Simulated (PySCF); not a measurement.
Unknowns

Method: shielding tensors at PBE0/pcSseg-1 (GIAO), geometry: GFN2-xTB, in PySCF 2.14 (rapidly exchanging positions averaged, no solvent, a single conformation, non-relativistic).

Chemical shifts δ = σref − σ; $^{1}$H, $^{13}$C vs TMS, all at this level. Splittings of carbon signals by F and P are missing where no couplings were computed. Where no couplings were computed, multiplicities follow the n + 1 count of equivalent neighbours, and m marks all less simple cases (inequivalent or close neighbours, rings, F or P nearby). Shifts are as computed. Against solution values, carbons near 30 ppm lie about +3 ppm off and those near 130 ppm about +5 ppm; carbons on Cl a further +6 ppm. Of 1309 compounds with measured shifts, 239 miss one by over three times the rms of a fit or turn the order of signals round; such compounds aren't used in these exercises. Carbons bonded to Cl come out too deshielded.

**Question.** C9H13F. $^{1}$H NMR (400 MHz, computed): δ 6.46 (m, 1H), 6.39 (m, 1H), 5.93 (m, 1H), 2.50 (m, 1H), 1.50 (m, 3H), 1.25 (d, 3H), 1.21 (d, 3H). $^{13}$C{$^{1}$H} NMR (computed): δ 171.5 (C), 147.1 (CH), 138.8 (CH), 128.5 (CH), 107.0 (C), 30.6 (CH), 26.0 (CH3), 24.1 (CH3), 23.6 (CH3). Identify the compound.

**Answer.** `CC(C)C1=CC=C[C@]1(C)F`. The formula gives 3 degrees of unsaturation (1 ring in the answer). 9 carbon signals for 9 carbons: no two carbons are equivalent. Carbon types of the structure: 2 × C, 4 × CH, 3 × CH3, which accounts for all hydrogens. δC 171.5: fully substituted alkene carbon. δC 147.1, 138.8, 128.5: alkene CH; the olefinic region. δC 107.0: allylic fully substituted sp3 carbon bonded to F; pulled downfield by the heteroatom. δH 6.46, 6.39, 5.93: hydrogen on an alkene CH; attached to an sp2 carbon and in the plane of the double bond.

The shifts were computed for this structure.

**Question.** C5H9Cl2FSi2. $^{1}$H NMR (400 MHz, computed): δ 7.41 (m, 1H), 7.16 (m, 1H), 6.17 (d, 1H), 5.59 (m, 1H), 4.66 (m, 1H), 4.53 (m, 1H), 4.49 (m, 1H), 4.37 (m, 1H), 1.89 (m, 1H). $^{13}$C{$^{1}$H} NMR (computed): δ 157.3 (CH), 147.9 (CH), 87.5 (CH), 87.5 (CH), 46.5 (CH). What is it?

**Answer.** SMILES F[C@@H]1[SiH2]C=C[SiH2][C@@H]1C(Cl)Cl. The formula gives 2 degrees of unsaturation (1 ring in the answer). 5 carbon signals for 5 carbons: no two carbons are equivalent. Carbon types of the structure: 5 × CH, leaving 4 H on heteroatoms. δC 157.3, 147.9: alkene CH; an sp2 carbon of a C=C bond. δC 87.5: sp3 CH bonded to 2 Cl; 2 electronegative neighbours deshield it. δC 87.5: sp3 CH bonded to F and Si; pulled downfield by the heteroatom. δH 5.59: hydrogen on an sp3 CH bonded to F and Si; its carbon carries F, which withdraws density.

The shifts were computed for this structure.

**Question.** C6H8FNSi2. $^{1}$H NMR (300 MHz, computed): δ 5.39 (m, 2H), 4.31 (s, 3H), 2.53 (s, 3H). $^{13}$C{$^{1}$H} NMR (computed): δ 169.0 (C), 132.5 (C), 132.4 (C), 124.3 (C), 86.7 (C), 7.4 (CH3). Give a structure.

**Answer.** `InChI=1S/C6H8FNSi2/c1-2-3-6(10-7)5(9)4-8/h10H2,1,9H3/b6-5+`. The formula gives 5 degrees of unsaturation (no ring in the answer). 6 carbon signals for 6 carbons: no two carbons are equivalent. Carbon types of the structure: 5 × C, 1 × CH3, leaving 5 H on heteroatoms. δC 169.0, 132.4: fully substituted alkene carbon. δC 132.5, 86.7: alkyne carbon. δC 124.3: nitrile carbon; typical of a nitrile. δC 7.4: propargylic methyl carbon; saturated and bonded to C and H only.

This is the structure that produced the data.

Timing: 3 timed runs behind this (PBE0/pcSseg-1 NMR shielding; inputs of 18 to 23 atoms) took 51 to 92 s of wall time each, on one thread of various Arm Neoverse processors. The hosts were shared with other jobs, which can slow a run.
